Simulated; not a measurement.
All-electron atom: C III in [He] 2s2 (the NIST ground configuration).

All-electron calculation, scalar-relativistic Kohn-Sham, PBE, spin-polarised, spherical densities, finite nucleus; Fermi nuclear charge, rms radius 2.4702 fm. Program: a radial shooting solver on a logarithmic mesh with Libxc functionals.

Energy parts (hartree):
| part | energy |
|---|---|
| total | -36.47795 |
| kinetic | 36.42425 |
| electron-nucleus | -80.58160 |
| Hartree | 12.04260 |
| exchange-correlation | -4.36320 |

Orbitals (lengths in bohr, moments of r in powers of bohr; <r^-3> diverges for s and p1/2):
| orbital | occ. | eigenvalue (hartree) | <r^-3> | <r^2> | <r^4> | <1/r> |
|---|---|---|---|---|---|---|
| 1s | 2 | -11.33875 | - | 0.09878 | 0.02572 | 5.654 |
| 2s | 2 | -1.48390 | - | 2.184 | 8.351 | 1.061 |

The highest occupied level is 2s at -40.379 eV. For comparison, the ionisation energy in NIST's Atomic Spectra Database is 47.888 eV (measured). In exact Kohn-Sham theory the highest level is minus the ionisation energy, but local and semilocal functionals leave it too shallow, through self-interaction and a potential that decays too fast; potentials with the right tail come closer. The electron density at the nucleus is 132.8 e/bohr^3 (large components only). The density falls to 0.001 e/bohr^3 at r = 2.79 bohr.

Timing: the run behind this took 0.07 s of wall time on one thread (processor not recorded).
